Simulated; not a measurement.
Reactions of CH4ClFO2Sn (`C[O][Sn]([OH])([F])[Cl]`).

Gas-phase electronic energies from the program, PBE0-D4/def2-TZVP geometries. CCSD(T)/CBS is the MP2 limit (def2-TZVPP, def2-QZVPP) plus CCSD(T) − MP2 in def2-TZVPP, frozen cores. This one scheme is used for every species, atoms too. DFT in def2-TZVPP. B3LYP here is the variant with VWN-RPA as its local correlation; programs differ in this. No spin–orbit coupling; open shells (•) take unrestricted orbitals. Spin–orbit coupling would lower the free atoms: a little for Cl. Elements past krypton have def2 core potentials. Bonds to Ge, Sn, W are less sure, by a few kJ/mol each and by 10 to 20 or more in all where they break to atoms, as the def2 sets lack core-valence functions. Scalar relativity is left out up to krypton. One conformer a species, not always the lowest.

| reaction | B3LYP-D4 (kcal/mol) | CCSD(T)/CBS(def2) (kcal/mol) |
| --- | --- | --- |
| `C[O][Sn]([OH])([F])[Cl]` + `C1[NH][AlH][S]1` → `C[O][SnH]([OH])[Cl]` + `[F][Al]1[NH]C[S]1` | -31.4 | -31.6 |
| `C[O][Sn]([OH])([F])[Cl]` + `[NH]=[W](=[NH])([NH2])[F]` → `C[O][Sn]([OH])([F])[F]` + `[NH]=[W](=[NH])([NH2])[Cl]` | 7.6 | 5.5 |
| `C[O][Sn]([OH])([F])[Cl]` + `[CH3][Al]([F])[SH]` → `[CH3][Sn]([OH])([F])[Cl]` + `C[O][Al]([F])[SH]` | -28.5 | -27.7 |
| `C[O][Sn]([OH])([F])[Cl]` + HCl → `C[O][Sn]([OH])([Cl])[Cl]` + H–F | -8.7 | -9.7 |
| `C[O][Sn]([OH])([F])[Cl]` + H₂O → `[OH][Sn]([OH])([F])[Cl]` + CH₃OH | -0.5 | 0.3 |
| `C[O][Sn]([OH])([F])[Cl]` + `CC(F)(Cl)Cl` → `C[O][Sn]([OH])([Cl])[Cl]` + `CC(F)(F)Cl` | -15.4 | -13.9 |
| `C[O][Sn]([OH])([F])[Cl]` + `CNC` → `C[O][Sn]([F])([Cl])[N](C)C` + H₂O | 3.7 | 1.9 |
| `C[O][Sn]([OH])([F])[Cl]` + `[CH3][GeH2][F]` → `C[O][SnH]([F])[Cl]` + `[CH3][GeH]([OH])[F]` | -9.1 | -8.3 |
| `C[O][Sn]([OH])([F])[Cl]` → Cl• + `C[O][Sn]([OH])[F]`• | 80.2 | 91.1 |
| `C[O][Sn]([OH])([F])[Cl]` → `C[O][Sn][Cl]` + `OF` | 95.8 | 108.1 |

Largest T1 diagnostic: 0.020, for `[NH]=[W](=[NH])([NH2])[F]`.

Wall-clock times of runs on species here (2 to 17 atoms): PBE0-D4/def2-TZVPP single point (26 runs), 0.15 to 8.5 s each on 2 to 4 threads, plus one NVIDIA H100 GPU for 3 of the runs; PBE0-D4/def2-TZVP vibrational analysis (21 runs), 0.8 s to 2.7 min each on 2 to 4 threads, plus one NVIDIA H100 GPU for 2 of the runs. They ran on various AMD EPYC, Arm Neoverse and Intel Xeon processors (where recorded). Some hosts and some GPUs were shared with other jobs. The program was a development build.
